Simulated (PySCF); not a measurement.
# Electron correlation in Rn⁺ (radon, charge +1)

[Xe] 4f14 5d10 6s2 6p5, 2P determinant. All numbers are calculated (PySCF 2.14, the spin-free X2C one-electron Hamiltonian (Gaussian nucleus), in ANO-RCC-VTZP (8s7p5d3f2g, 93 functions)). Frozen: [Xe] 4f14 5d10; 7 electrons correlated.

```csv
level,correlation energy (mhartree)
CCSD,-126.49
(T),-3.42
CCSD(T),-129.91
```

Diagnostics: T1 = 0.0050, D1 = 0.0143, largest double amplitude 0.037.

Spin-orbit coupling, absent here, splits the open shell strongly.

Cost of the coupled-cluster step: about 4 core-seconds, for 7 correlated electrons.
